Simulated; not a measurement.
Eu, 63 electrons, occupied as [Xe] 4f6 6s2 6p1 (not the ground configuration). All-electron calculation, scalar-relativistic Kohn-Sham, PBE, spin-unpolarised, spherical densities, finite nucleus; Fermi nuclear charge, rms radius 5.1115 fm. Program: a radial shooting solver on a logarithmic mesh with Libxc functionals.

X-ray form factor f0, the Fourier transform of the density (f0(0) = 63):

sin(theta)/lambda (1/angstrom)  f0 (electrons)
0.05                                    61.388
0.1                                     58.086
0.15                                    54.694
0.2                                     51.408
0.25                                    48.151
0.3                                     44.982
0.4                                     39.296
0.5                                     34.649
0.6                                     30.821
0.8                                     24.824
1                                       20.603
1.25                                    17.234
1.5                                     14.982
2                                       11.316

Timing: the calculation behind this took 0.16 s of wall time on one thread (processor not recorded).
